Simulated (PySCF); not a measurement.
**TDDFT excited states: C7H14OS**

Species: C7H14OS.
Geometry (PBE0-D3(BJ)/def2-SVP, Å), atoms numbered from 1 in this order:
```
atom  x, y, z in Å
C1     2.9296   -0.2250    0.2388
C2     1.4143   -0.0693    0.3206
C3     0.7205   -1.3940   -0.0430
C4    -0.5933   -1.7086    0.6734
C5    -1.6097   -0.5800    0.7418
S6    -1.7941    0.3817   -0.8037
O7    -3.0572    1.1805   -0.6256
C8    -0.4514    1.5789   -0.4673
C9     0.9762    1.0830   -0.5913
H10    3.2882   -1.0093    0.9226
H11    3.4480    0.7113    0.4968
H12    3.2380   -0.5065   -0.7819
H13    1.1579    0.1917    1.3649
H14    1.4101   -2.2294    0.1584
H15    0.5548   -1.4111   -1.1352
H16   -0.3798   -2.0275    1.7078
H17   -1.0525   -2.5803    0.1804
H18   -1.3958    0.1521    1.5362
H19   -2.6308   -0.9527    0.9102
H20   -0.6582    2.3733   -1.2008
H21   -0.6848    1.9875    0.5297
H22    1.1718    0.7865   -1.6376
H23    1.6293    1.9522   -0.4041
```

Method: PySCF 2.14.0, density-fitted response routines, TDDFT B3LYP/def2-SVPD, vertical, gas phase, core orbitals frozen in the response.

```json
{"state": "S1", "E (eV)": "5.48", "λ (nm)": "226.3", "f": "0.0035", "|μ| (D)": "0.41", "main configurations (H = HOMO, L = LUMO)": "H→L (69%), H→L+3 (22%)"}
{"state": "S2", "E (eV)": "5.57", "λ (nm)": "222.4", "f": "0.025", "|μ| (D)": "1.08", "main configurations (H = HOMO, L = LUMO)": "H→L+1 (92%)"}
{"state": "S3", "E (eV)": "5.80", "λ (nm)": "213.6", "f": "0.0068", "|μ| (D)": "0.56", "main configurations (H = HOMO, L = LUMO)": "H→L+3 (48%), H→L+2 (25%), H→L (23%)"}
{"state": "S4", "E (eV)": "5.97", "λ (nm)": "207.8", "f": "0.044", "|μ| (D)": "1.39", "main configurations (H = HOMO, L = LUMO)": "H→L+2 (70%), H→L+3 (27%)"}
{"state": "S5", "E (eV)": "6.38", "λ (nm)": "194.4", "f": "0.0047", "|μ| (D)": "0.44", "main configurations (H = HOMO, L = LUMO)": "H-1→L (58%), H-1→L+3 (26%)"}
{"state": "S6", "E (eV)": "6.41", "λ (nm)": "193.4", "f": "0.0030", "|μ| (D)": "0.35", "main configurations (H = HOMO, L = LUMO)": "H→L+4 (85%)"}
{"state": "S7", "E (eV)": "6.48", "λ (nm)": "191.2", "f": "0.0092", "|μ| (D)": "0.61", "main configurations (H = HOMO, L = LUMO)": "H→L+5 (87%)"}
{"state": "S8", "E (eV)": "6.62", "λ (nm)": "187.2", "f": "0.0041", "|μ| (D)": "0.40", "main configurations (H = HOMO, L = LUMO)": "H-1→L+1 (88%)"}
{"state": "S9", "E (eV)": "6.77", "λ (nm)": "183.2", "f": "0.0001", "|μ| (D)": "0.07", "main configurations (H = HOMO, L = LUMO)": "H-1→L+3 (55%), H-1→L (31%), H-1→L+2 (10%)"}
{"state": "S10", "E (eV)": "6.83", "λ (nm)": "181.4", "f": "0.013", "|μ| (D)": "0.71", "main configurations (H = HOMO, L = LUMO)": "H→L+6 (90%)"}
```

Triplets, Tamm–Dancoff:

```csv
state,E (eV),λ (nm),"main configurations (H = HOMO, L = LUMO)"
T1,4.94,251.0,"H→L+3 (44%), H→L (33%)"
T2,5.05,245.4,"H→L+1 (69%), H→L+5 (19%)"
T3,5.66,219.2,"H→L (50%), H→L+3 (32%), H→L+2 (11%)"
T4,5.89,210.3,"H→L+2 (78%), H→L+3 (15%)"
```

The lowest singlet comes at 226 nm (529 kJ/mol) in the ultraviolet; it is very weak; its leading configuration is HOMO→LUMO (69%). The strongest level in the table is S4 at 5.97 eV (208 nm, f = 0.044). Löwdin shares by element: HOMO oxygen 54%, sulfur 28%, carbon 12% or more; LUMO carbon 18% or more, sulfur 9%, hydrogen 6% or more (atoms not listed hold the other 67%). The oscillator strengths of these states sum to 0.113; summed over the whole spectrum of an exact calculation they would give the number of electrons, 80 (Thomas–Reiche–Kuhn). The listed states span 1.36 eV, and the widest gap between neighbours is 0.41 eV (S4 to S5). Orbital energies (eV): HOMO-3 -9.17, HOMO-2 -9.02, HOMO-1 -7.23, HOMO -6.26, LUMO 0.10, LUMO+1 0.23, LUMO+2 0.44. All these states lie below the vertical ionisation energy of 8.45 eV (ΔSCF). Singlets were solved by full linear response, triplets in the Tamm–Dancoff approximation.

Time: 6.3 min; peak memory 1.4 GiB. Hardware: one thread, Arm Neoverse V1 (aarch64), on a shared host.

One conformer stands for the species.
